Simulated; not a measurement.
Calculated with an electronic-structure code (gas phase, PBE0-D4/def2-TZVP geometries, no zero-point term in ΔE). CCSD(T)/CBS adds triple-zeta CCSD(T) − MP2 to the extrapolated MP2 energy (def2 sets, frozen cores). DFT in def2-TZVPP. Elements past krypton have def2 core potentials. For Ga, In outer-core shells are correlated without core-valence functions, which leaves a few kJ/mol of doubt a bond. Scalar relativity is left out up to krypton. One conformer a species, not always the lowest.

Consider the isomerisation: `[CH3][GaH][O][InH2]` → `[CH3][In]([OH])[GaH2]`.

`[CH3][GaH][O][InH2]`:

```xyz
10

C    -0.577    0.236   -1.655
Ga    0.029   -1.260   -0.529
O     0.418   -0.956    1.182
In    0.632    0.678    2.279
H    -0.344    1.201   -1.202
H    -0.121    0.190   -2.646
H    -1.661    0.177   -1.794
H     0.190   -2.753   -0.980
H     0.653    2.152    1.396
H     0.780    0.335    3.948
```

`[CH3][In]([OH])[GaH2]`:

Cartesian coordinates in Å:
```
C 1.845 -0.441 0.886
In -0.145 0.012 0.216
O -1.289 0.102 1.863
Ga -1.336 0.440 -2.080
H 1.839 -0.480 1.976
H 2.550 0.321 0.552
H 2.171 -1.405 0.491
H -2.213 0.300 1.704
H -1.454 1.889 -2.692
H -1.968 -0.738 -2.916
```

| species | PBE-QIDH energy (Eh) |
| --- | --- |
| `[CH3][GaH][O][InH2]` | -2231.05094 |
| `[CH3][In]([OH])[GaH2]` | -2231.04322 |

(1) Work out ΔE.

Largest T1 diagnostic among the species: 0.016.

## Answers

(1) ΔE = (-2231.04322) − (-2231.05094) = 0.00772 Eh = +20.3 kJ/mol. CCSD(T)/CBS gives +20.1 kJ/mol.

Leaving LDA and LC-ωPBE aside and taking each functional with its dispersion term where it has one, the values, not all of them listed here, spread over 26.9 kJ/mol, from PBE-D4 to B97M-V. LDA lies +11.1 kJ/mol from PBE without D4. The D4 term adds +4.6 kJ/mol with B3LYP and +2.4 kJ/mol with PBE0; it sums over pairs of atoms, weighted by their polarisabilities, and B3LYP, whose exchange is more repulsive, gets the larger term.

B3LYP here is the variant with VWN-RPA as its local correlation; programs differ in this.

Wall-clock times of runs on species here (10 atoms): PBE-D4/def2-TZVPP single point (2 runs), 2.8 to 3.8 s each on 2 to 4 threads; PBE0-D4/def2-TZVPP single point (2 runs), 3.9 to 5 s each on 2 to 4 threads; PBE0-D4/def2-TZVP vibrational analysis (2 runs), 97 s to 2.8 min each on 2 to 4 threads, plus one NVIDIA H100 GPU for one of the runs; PBE0-D4/def2-TZVP relaxation (2 runs), 93 s to 4.5 min each on 2 to 4 threads, plus one NVIDIA H100 GPU for one of the runs. They ran on AMD EPYC 7R13 or Arm Neoverse V1. The hosts and some GPUs were shared with other jobs. The program was a development build.
